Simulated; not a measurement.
Values are calculated unless marked as measured or tabulated.
Numerical settings for neutral fermium, [Rn] 5f12 7s2. Level of theory: scalar-relativistic Kohn-Sham, LDA (Slater exchange, Perdew-Wang correlation), spin-polarised, spherical densities, finite nucleus; open shells are filled with parallel spins first (spin-orbit coupling, left out, can overturn this in heavy ions); Fermi nuclear charge, rms radius 5.89 fm (estimated from 0.836 A^(1/3) + 0.57 fm) (a radial shooting solver on a logarithmic mesh with Libxc functionals). The defaults (mesh step 0.008 in ln r, mesh end at 40 bohr or more with all orbitals vanishing there, Anderson mixing 0.5 over 9 steps, residual threshold near 1e-9 with the energy settled to 1e-9 hartree or 1e-11 of itself, here a cap of 50 iterations) give E = -34676.151 hartree and 7s at -4.204 eV in 16 iterations. Run on one thread of a shared host, so times are rough (Intel(R) Xeon(R) Platinum 8488C): 0.42 s of CPU time, 0.42 s wall, 16 iterations on 2440 mesh points. Changes against that run (0 stands for a change within the tolerance of the run):

setting                     iterations         converged  E (mhartree)  e(7s) (meV)  CPU (s)
mesh step in ln r 0.12               2                no      diverged            -     0.01
mesh step in ln r 0.003             16               yes             0            0      1.4
mesh step in ln r 0.05              16               yes        +0.773     +0.00922     0.09
mesh end (bohr) 3                   14  level above zero     +3.32e+03    +4.14e+04     0.35
mesh end (bohr) 20                  16               yes             0     +0.00439     0.42
residual threshold 1e-13            24               yes             0            0     0.52
residual threshold 0.1               9               yes        +0.018        +2.22     0.29
mixing 0.01                         50                no         +4.74         -432      1.8
linear mixing, mixing 0.05          50                no          -276         -202      1.5
linear mixing, mixing 0.2           50                no       -0.0311     -0.00877      1.4
mixing history 20                   19               yes             0            0     0.64
iteration cap 8                      8                no        +0.018        +2.22      0.3

Settled on a wrong energy, with an occupied level pushed above zero by the early mesh end: mesh end (bohr) 3 (+3.32 hartree). Apart from these: no run marked as converged misses the energy by more than 1 mhartree. A mesh that ends early acts as a hard wall.
